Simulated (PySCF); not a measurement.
# Löwdin shares of the frontier orbitals

Species: C8H5O3 (charge -1).
Z-matrix (Å and degrees, PBE0-D3(BJ)/def2-SVP geometry), rows numbered from 1:
```
O 
C   1  1.2124
C   2  1.4636  1  126.54
C   3  1.4043  2  119.57  1   179.70
C   4  1.3890  3  120.22  2  -179.74
C   5  1.3988  4  120.46  3     0.23
C   6  1.5522  5  120.16  4   179.39
O   7  1.2441  6  114.62  5     2.06
O   7  1.2439  6  114.65  5  -177.91
C   6  1.4023  5  119.25  4    -0.32
C  10  1.3869  6  120.69  5     0.13
H   2  1.1256  1  120.00  3   179.90
H   4  1.0966  3  118.99  2     0.21
H   5  1.0933  4  123.36  3  -179.85
H  10  1.0934  6  116.14  5   179.97
H  11  1.0938  3  118.05  2    -0.32
```

The calculation used PySCF, TDDFT CAM-B3LYP/def2-SVPD, vertical, gas phase, core orbitals frozen in the response. The geometry's basis has no diffuse functions, a weakness for an anion.

Kohn–Sham orbitals with the atoms that hold most of them (Löwdin shares over 4%, at most four atoms; ? is withheld):

```
orbital  ε (eV)                             atoms
 HOMO-3   -5.22    C6 21%, C3 20%, C5 13%, C10 8%
 HOMO-2   -4.20            O8 43%, O9 43%, C7 12%
 HOMO-1   -4.05                                 ?
   HOMO   -3.91                                 ?
   LUMO       ?    C2 23%, O1 20%, C6 12%, C3 10%
 LUMO+1    3.91  C10 21%, C4 18%, C5 16%, C11 14%
 LUMO+2    4.00  C2 29%, H12 20%, H13 14%, C4 14%
```

Problem. Which atoms hold the HOMO, and with what shares?

Solution. O9 (bonded to C) 46%; O8 (bonded to C) 42%; C7 (bonded to C and 2 O) 6%. By element: oxygen 88% or more, carbon 6% or more.

Problem. Which atoms hold the HOMO-1, and with what shares?

Solution. O8 (bonded to C) 37%; O9 (bonded to C) 33%; C6 (bonded to 3 C) 13%; C7 (bonded to C and 2 O) 12%. By element: oxygen 70% or more, carbon 25% or more.

Problem. What is the LUMO energy, and the HOMO–LUMO gap?

Solution. ε(LUMO) = 2.16 eV; the gap is 6.08 eV (0.2233 hartree).

Problem. How does S1 compare with the orbital gap of 6.08 eV?

Solution. S1 is at 3.61 eV (f = 0.0001), 2.46 eV below the gap, made of HOMO-1→LUMO (70%), HOMO→LUMO (19%). Its leading pair isn't HOMO and LUMO; the energies of that pair differ by 6.21 eV. Without the coupling terms of the response equations the lowest excitation would equal the gap.

Next come S2 at 3.63 eV (f 0.0003), HOMO→LUMO (69%), HOMO-1→LUMO (19%); S3 at 4.07 eV (f 0.0003), HOMO-5→LUMO (90%), HOMO-5→LUMO+5 (8%); S4 at 4.23 eV (f 0.0024), HOMO-2→LUMO (93%); S5 at 4.74 eV (f 0.043), HOMO-4→LUMO (76%), HOMO-3→LUMO+1 (11%), HOMO-3→LUMO (8%).

One conformer stands for the species.

Timing: the TDDFT CAM-B3LYP/def2-SVPD run behind this (16 atoms in its input) took 66 s on one thread (processor not recorded).
